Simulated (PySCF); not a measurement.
Values are calculated unless marked as measured or tabulated.
# C2H10GeNOSi

C2H10GeNOSi is a small molecule (built as: C site whose three back bonds go to NHSiH3, OGeH3, H; end group CH2), neutral, doublet. The structure, one conformer, was relaxed in the gas phase by PBE0-D3(BJ)/def2-SVP. No frequency run checks that it is a minimum.

SMILES: [CH2]C(N[SiH3])[O][GeH3]

```
atom   x (Å)   y (Å)   z (Å)
  C1  -0.342   0.113   0.914
  N2  -0.484   0.801  -0.341
 Si3  -1.739   0.489  -1.506
  O4   0.152  -1.204   0.800
 Ge5   1.518  -1.547  -0.306
  C6   0.470   0.915   1.874
  H7  -1.362  -0.018   1.339
  H8   0.294   1.405  -0.582
  H9  -1.796   1.670  -2.419
 H10  -1.531  -0.734  -2.345
 H11  -3.027   0.323  -0.768
 H12   1.042  -1.600  -1.770
 H13   2.014  -2.924   0.156
 H14   2.612  -0.470  -0.141
 H15   0.304   1.992   1.960
 H16   1.034   0.395   2.651
```

EPR values by unrestricted B3LYP, IGLO-III on C N O Si, def2-TZVP-core on Ge, pcH-1 on H (-core: s and p functions uncontracted, three tight s functions added).

Problem. Predict g and the largest hyperfine couplings. Where does the spin sit?

Solution. g = 2.0022, 2.0030, 2.0040. The spin sits on C6 (109 %, bonded to 1 C + 2 H) by Mulliken populations.
```json
{"atom": "C6", "isotope": "13C", "isotropic (MHz)": "95.8", "dipolar, principal values (MHz)": "-78.2, -77.6, 155.8"}
{"atom": "H7", "isotope": "1H", "isotropic (MHz)": "119.3", "dipolar, principal values (MHz)": "-6.5, -1.5, 8.0"}
{"atom": "H15", "isotope": "1H", "isotropic (MHz)": "-60.0", "dipolar, principal values (MHz)": "-37.6, -0.6, 38.3"}
{"atom": "H16", "isotope": "1H", "isotropic (MHz)": "-59.7", "dipolar, principal values (MHz)": "-37.7, -0.7, 38.4"}
{"atom": "C1", "isotope": "13C", "isotropic (MHz)": "-32.6", "dipolar, principal values (MHz)": "-2.2, -1.6, 3.9"}
{"atom": "N2", "isotope": "14N", "isotropic (MHz)": "16.5", "dipolar, principal values (MHz)": "-1.0, -0.8, 1.8"}
```

Problem. How do the isotropic couplings move with BHandHLYP?

Solution. C6 95.8 to 123.1 MHz, H7 119.3 to 115.9 MHz, H15 -60.0 to -71.1 MHz, H16 -59.7 to -71.1 MHz.

Hyperfine couplings lack scalar relativity, which matters from Cu on.

Cost: of two timed runs behind this (inputs of 16 atoms), the shorter took 3.2 min of wall time and the longer 3.9 min, on one thread of Arm Neoverse V2. The hosts were shared, so the times are rough.
